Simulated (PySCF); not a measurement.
Al2(mu-OH)2(H)4 (Al₂H₆O₂), SMILES [OH][AlH2].[OH][AlH2] (of the two monomers; the molecule is their bridged dimer), neutral, multiplicity 1.

Geometry optimised at PBE0-D3(BJ)/def2-SVP. The geometry has at least one imaginary mode, so it is a saddle point at that level. The isomer is the one that the SMILES or the coordinates give; other isomers of the formula were not compared.

Two levels are set side by side: PBE/def2-TZVP (PySCF) and ωB97X/def2-TZVP (PySCF). Same geometry, gas phase. Differences are taken from unrounded values.

```csv
quantity,PBE
orbital gap (eV),5.01
highest occupied level (eV),-6.39
lowest empty level (eV),-1.38
mean polarisability (bohr³),61.6
```

**Question.** These are the PBE values. What does ωB97X give? (The exact figures need the calculation; the answer reports its results.)

**Answer.** 
```json
[
 {"quantity": "orbital gap (eV)", "ωB97X": "11.45", "PBE minus ωB97X": "-6.44"},
 {"quantity": "highest occupied level (eV)", "ωB97X": "-10.14", "PBE minus ωB97X": "3.75"},
 {"quantity": "lowest empty level (eV)", "ωB97X": "1.31", "PBE minus ωB97X": "-2.69"},
 {"quantity": "mean polarisability (bohr³)", "ωB97X": "58.2", "PBE minus ωB97X": "3.4"}
]
```

PBE's occupied levels lie high since its potential decays too fast outside the molecule; exact exchange lowers them and widens the gap. PBE's more diffuse valence density responds more strongly to a field. Differences between two approximate levels are no errors against the true value.

Rough cost on one machine, each run with all the roots and properties that it gave: ωB97X against PBE within a factor of 2.
